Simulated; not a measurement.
The multiplicity was assumed; other spin states weren't computed.

B3LYP has the VWN-RPA correlation part, as in Gaussian. 

Cartesian coordinates (Å):
```xyz
22

Cu     1.4736     0.0006     0.0165
Cu    -1.4735    -0.0005    -0.0168
O     -0.0027     1.2524     0.1983
O      0.0028    -1.2524    -0.1984
H      0.0040     2.0129    -0.4044
H     -0.0036    -2.0130     0.4042
N      2.8359     1.4724     0.3528
H      3.1818     1.9432    -0.4913
H      2.3771     2.1975     0.9154
H      3.6715     1.1935     0.8784
N      2.8443    -1.4703    -0.2885
H      3.1711    -1.9408     0.5632
H      2.3992    -2.1956    -0.8617
H      3.6915    -1.1906    -0.7947
N     -2.8442     1.4711     0.2844
H     -3.1699     1.9401    -0.5687
H     -3.6922     1.1926     0.7900
H     -2.3997     2.1974     0.8567
N     -2.8360    -1.4733    -0.3485
H     -3.1801    -1.9428     0.4970
H     -3.6727    -1.1953    -0.8727
H     -2.3783    -2.1991    -0.9110
```
Charge +2, spin multiplicity 3.

Question: Estimate the total energy and highest occupied spin orbital that B3LYP-D3(BJ)/def2-TZVP // r2SCAN-D4/def2-SVP run with an electronic-structure code returns for this input.

Answer: 
```json
{
 "total_energy": "-3658.8547 Ha",
 "highest_occupied_spin_orbital": "-14.31 eV"
}
```
